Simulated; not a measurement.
Input (CCSD(T)/def2-TZVPPD):
A basis named .json is the Basis Set Exchange file of that set.

Input:
```yaml
crystal:
  periodic: [false, false, false]
  atoms:
    - {symbol: La, position_ang: [0.11213516, -0.10382619, 0.13943603]}
    - {symbol: O, position_ang: [1.06146195, 0.53346700, -1.54983025]}
    - {symbol: O, position_ang: [-1.86042500, 0.20629463, 0.55634853]}
basis:
  gaussian:
    orbitals: def2-TZVPPD.json
total_charge: 1
magnetization: {spin_polarized: true, initial_magnetization: 2}
correlation: {method: ccsd_t, electrons: outside_noble_gas}
```

Output:

```
Functional definition: HF
integrals: 0.46 GiB planned
857 factors; integrals over basis functions are off by at most 8.6e-4 eV
mean field: 0.36 GiB planned
mean field evaluation 1: about -4903.3144 eV, gradient 5.4e1 eV
mean field evaluation 2: about -4903.3225 eV, gradient 5.4e1 eV
mean field evaluation 4: about -4916.4643 eV, gradient 5.4e0 eV
mean field evaluation 8: about -4917.1969 eV, gradient 3.7e-1 eV
mean field evaluation 16: about -4917.2497 eV, gradient 2.3e-2 eV
mean field evaluation 32: about -4917.2032 eV, gradient 2.8e-1 eV
mean field evaluation 64: about -4917.3289 eV, gradient 4.5e-6 eV
mean field evaluation 96: about -4917.3289 eV, gradient 1.8e-6 eV
mean field evaluation 128: about -4917.2499 eV, gradient 6.2e-6 eV
mean field evaluation 160: about -4917.0869 eV, gradient 7.4e0 eV
mean field evaluation 192: about -4917.2968 eV, gradient 2.2e-1 eV
mean field evaluation 224: about -4917.2408 eV, gradient 3.6e-1 eV
mean field evaluation 256: about -4911.8774 eV, gradient 4.2e0 eV
mean field evaluation 288: about -4916.8404 eV, gradient 6.1e-6 eV
mean field evaluation 320: about -4917.2499 eV, gradient 1.0e-2 eV
mean field evaluation 352: about -4912.3729 eV, gradient 2.3e-3 eV
mean field evaluation 384: about -4912.6744 eV, gradient 1.5e0 eV
mean field evaluation 416: about -4914.6056 eV, gradient 3.2e-2 eV
mean field evaluation 448: about -4913.4673 eV, gradient 7.6e-1 eV
mean field evaluation 480: about -4913.0074 eV, gradient 5.4e-1 eV
mean field evaluation 512: about -4912.3720 eV, gradient 6.6e-2 eV
mean field evaluation 544: about -4912.7278 eV, gradient 3.7e0 eV
mean field evaluation 576: about -4912.1479 eV, gradient 1.8e-3 eV
mean field evaluation 608: about -4911.8012 eV, gradient 3.0e-2 eV
mean field evaluation 640: about -4907.8036 eV, gradient 1.3e-2 eV
mean field evaluation 672: about -4910.5651 eV, gradient 4.1e0 eV
mean field evaluation 704: about -4910.4107 eV, gradient 3.1e-1 eV
mean field evaluation 736: about -4909.5758 eV, gradient 1.1e1 eV
mean field evaluation 768: about -4912.2168 eV, gradient 8.3e0 eV
mean field evaluation 800: about -4910.1945 eV, gradient 7.3e0 eV
mean field evaluation 832: about -4910.8705 eV, gradient 4.5e0 eV
mean field evaluation 864: about -4910.4186 eV, gradient 3.1e-1 eV
mean field evaluation 896: about -4913.5363 eV, gradient 1.2e-3 eV
mean field -4917.32889395 eV, -180.7085037675 hartree, gradient 4.5e-6 eV, S^2 2.021111; 22 other end points of the search recorded, 0 dependent functions left out
determinant -4917.32889395 eV, -180.7085037675 hartree, with singles and doubles -4929.24258692 eV, -181.1463239088 hartree
determinant -4917.24986071 eV, -180.7055993494 hartree, with singles and doubles -4929.31235361 eV, -181.1488877871 hartree
determinant -4917.23145514 eV, -180.7049229571 hartree, with singles and doubles -4929.20047666 eV, -181.1447763851 hartree
determinant -4916.92817528 eV, -180.6937776279 hartree, with singles and doubles -4928.85442361 eV, -181.1320591703 hartree
determinant -4916.84044337 eV, -180.6905535397 hartree, with singles and doubles -4928.68423309 eV, -181.1258047840 hartree
determinant -4914.60565876 eV, -180.6084267199 hartree, with singles and doubles -4928.36172333 eV, -181.1139527687 hartree
determinant -4914.10409859 eV, -180.5899947239 hartree, with singles and doubles -4927.85893555 eV, -181.0954756587 hartree
determinant -4917.32889395 eV, -180.7085037675 hartree, with singles and doubles -4929.24511939 eV, -181.1464169753 hartree
determinant -4917.24986071 eV, -180.7055993494 hartree, with singles and doubles -4929.31446537 eV, -181.1489653931 hartree
determinant -4917.23145514 eV, -180.7049229571 hartree, with singles and doubles -4929.14788846 eV, -181.1428438045 hartree
determinant -4916.92817528 eV, -180.6937776279 hartree, with singles and doubles -4928.82965349 eV, -181.1311488849 hartree
6 core orbitals not correlated, not the lowest: weight in the atoms' cores, before any rotation towards them, 0.530 or more for the frozen orbitals, at most 0.465 for the correlated occupied ones
reference -4917.24986071 eV, -180.7055993494 hartree; 8, 6 occupied and 125, 127 virtual orbitals, 857 factors
second order -11.60189455 eV of doubles, -0.00000000 eV of singles
coupled cluster: 1.16 GiB planned
cycle   1  -12.06460002 eV  change    4.6e-6 eV  update   4.4e-6
perturbative correction -0.47385958 eV, -0.0174140182 hartree
Total energy: -4929.78832030 eV, -181.1663792405 hartree
```
